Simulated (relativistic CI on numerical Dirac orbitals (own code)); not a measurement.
# Slater and spin-orbit integrals, Og103+

Computed by Dirac-Coulomb-Breit CI, separate exchange-only KLI orbitals for each configuration, QED by a radiative potential, unscaled Slater integrals (own radial code, finite nucleus).

Slater integrals F^k, G^k are unscaled and averaged over j, outside the closed core [Ne]; ζ comes from projecting the Hamiltonian with its Breit term on Σ l·s of the shell.

- 3s2.3p3: F^2(3p,3p) = 931580, ζ(3p) = 2.1956e+07 cm⁻¹; <r>(3p) = 0.09853, <r^2>(3p) = 0.01151 (bohr units).
- 3s2.3p2.3d: F^2(3p,3p) = 931520, ζ(3p) = 2.1962e+07, F^2(3p,3d) = 966150, G^1(3p,3d) = 1.0246e+06, G^3(3p,3d) = 678910, ζ(3d) = 2.2062e+06 cm⁻¹; <r>(3p) = 0.09854, <r^2>(3p) = 0.01151, <r>(3d) = 0.09243, <r^2>(3d) = 0.009881 (bohr units).
- 3s.3p4: F^2(3p,3p) = 931520, G^1(3s,3p) = 1.2219e+06, ζ(3p) = 2.1965e+07 cm⁻¹; <r>(3s) = 0.0921, <r^2>(3s) = 0.009874, <r>(3p) = 0.09854, <r^2>(3p) = 0.01151 (bohr units).

Averages of the first 10 configurations, taken without configuration mixing, which lowers the lowest level and can move excited configurations by several eV; other configurations of the list can lie among them:

```csv
Configuration,Parity,States,Average energy above the lowest level (eV)
3s2.3p3,odd,20,4076.2
3s2.3p2.3d,even,150,6278.0
3s.3p4,even,30,7158.1
3s2.3p.3d2,odd,270,8496.0
3p5,odd,6,10284.7
3s.3p3.3d,odd,400,9341.3
3p3.3d2,odd,900,14630.0
3s.3p2.3d2,even,1350,11540.6
3p4.3d,even,150,12449.3
3s2.3p.3d.4s,odd,120,14046.0
```

Timing: the calculation behind this needed 0.56 s (wall time) on one thread (processor not recorded).
